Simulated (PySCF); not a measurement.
Trend along the halogens: MCl molecules

PBE0 with double-zeta basis sets in PySCF, for the lowest determinant that a PBE0 search found; no spin–orbit coupling. De refers to high-spin ground-configuration atoms. A positive dipole means M(−)Cl(+).

| M | basis | state (unpaired electrons) | Re (Å) | ωe (cm⁻¹) | De (eV) | μ (D) |
| --- | --- | --- | --- | --- | --- | --- |
| F | x2c-SVPall | singlet (closed shell) | 1.644 | 800 | 2.40 | 1.16 |
| Cl | cc-pV(D+d)Z | singlet (closed shell) | 1.997 | 561 | 2.38 | n/a |
| Br | cc-pVDZ-PP/cc-pV(D+d)Z | singlet (closed shell) | 2.152 | 445 | 2.24 | -0.67 |
| I | def2-SVP | singlet (closed shell) | 2.357 | 386 | 2.19 | -1.39 |
| At | def2-SVP | singlet (closed shell) | 2.459 | 356 | 2.14 | -2.07 |

Problem. By what factor does the harmonic wavenumber vary along the series?

Solution. At PBE0 it runs from 356 cm⁻¹ (AtCl) to 800 cm⁻¹ (ClF), a factor of 2.25.

The rows differ in basis set, which adds steps of its own.

Relativity is treated differently too: F spin-free X2C; Cl no relativity; Br scalar-relativistic core potentials; I scalar-relativistic core potentials; At scalar-relativistic core potentials.

Down a group bonds as a rule get longer and wavenumbers fall, partly through the reduced mass; this series shows no clear exception.

These are scalar-relativistic numbers at best; spin–orbit coupling would shift them, the dissociation energy most.
